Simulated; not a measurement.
Task: These are the eigenvalues of the occupied orbitals of an atom or ion with whole-number occupations (eV). Method: scalar-relativistic Kohn-Sham, r2SCAN, spin-polarised, spherical densities, finite nucleus; meta-GGA in the generalised Kohn-Sham scheme; Fermi nuclear charge, rms radius of each element as measured or else 0.836 A^(1/3) + 0.57 fm; computed with a radial shooting solver on a logarithmic mesh with Libxc functionals.

orbital  eigenvalue
1s down   -107113.8
1s up     -107113.8
2s up     -19809.90
2s down   -19809.88
2p up     -16641.17
2p down   -16641.16
3s up     -4954.256
3s down   -4954.254
3p up     -4063.400
3p down   -4063.396
3d up     -3247.070
3d down   -3247.061
4s up     -1239.450
4s down   -1239.440
4p up     -946.9412
4p down   -946.9342
4d up     -636.8734
4d down   -636.8639
4f up     -303.8626
4f down   -303.8507
5s up     -266.9343
5s down   -266.8898
5p up     -178.8199
5p down   -178.7789
5d up      -81.8270
5d down    -81.7977
6s up      -41.6515
6s down    -41.5560
6p up      -20.9914
6p down    -20.6330
7s up       -4.2135
7s down     -3.7590
6d up       -2.4327

Which element is it, and in what charge state? The configuration may be excited. Open shells, if any, are filled with parallel spins first.

Result: Z = 89, actinium, charge 0: Ac in [Rn] 6d1 7s2. The list shows which subshells hold electrons but not how many an open one holds; the 1s level, -3936.4 hartree, gives Z - s = 88.7 by -(Z - s)^2/2, which with screening and relativity narrows Z to a few neighbours, and the depths of the outer levels then fix element, charge and occupations together.

Run time: the run behind this took 0.39 s of wall time on one thread (processor not recorded).
